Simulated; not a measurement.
Consider the ligand exchange at the Si–C bond: `NC#C[SiH2][SiH3]` + `O[SiH2]S` → `O[SiH2]S[SiH2][SiH3]` + `C#CN`.

Computed with an electronic-structure code on PBE0-D4/def2-TZVP structures; ΔE is electronic, products minus reactants. CCSD(T)/CBS is the MP2 limit (def2-TZVPP, def2-QZVPP) plus CCSD(T) − MP2 in def2-TZVPP, frozen cores. This one scheme is used for every species. Functionals use def2-TZVPP. One conformer a species, not always the lowest.

| species | r2SCAN energy (Eh) |
| --- | --- |
| `NC#C[SiH2][SiH3]` | -714.03196 |
| `O[SiH2]S` | -765.35566 |
| `O[SiH2]S[SiH2][SiH3]` | -1346.73147 |
| `C#CN` | -132.65968 |

(1) Work out ΔE.

Largest T1 diagnostic among the species: 0.013.

Answers

(1) ΔE = (-1346.73147) + (-132.65968) − (-714.03196) − (-765.35566) = -0.00353 Eh = -9.3 kJ/mol. CCSD(T)/CBS gives -16.9 kJ/mol.

In def2-TZVPP, CCSD(T) changes the Hartree–Fock value by −8.2 kJ/mol (the triples alone add −1.3 kJ/mol) and MP2 changes it by −10.3 kJ/mol. The D4 term adds −10.5 kJ/mol with B3LYP and −5.8 kJ/mol with PBE0; it sums over pairs of atoms, weighted by their polarisabilities, and B3LYP, whose exchange is more repulsive, gets the larger term.

B3LYP here is the variant with VWN-RPA as its local correlation; programs differ in this.

Wall times of runs on species here (6 to 13 atoms): PBE0-D4/def2-TZVPP single point (4 runs), 0.6 to 6.5 s each on 2 to 4 threads; CCSD(T)/def2-QZVPP single point, 2.9 min on 2 threads. They ran on AMD EPYC 7571 or Arm Neoverse V1 (where recorded). Some hosts were shared, and the program was a development build.
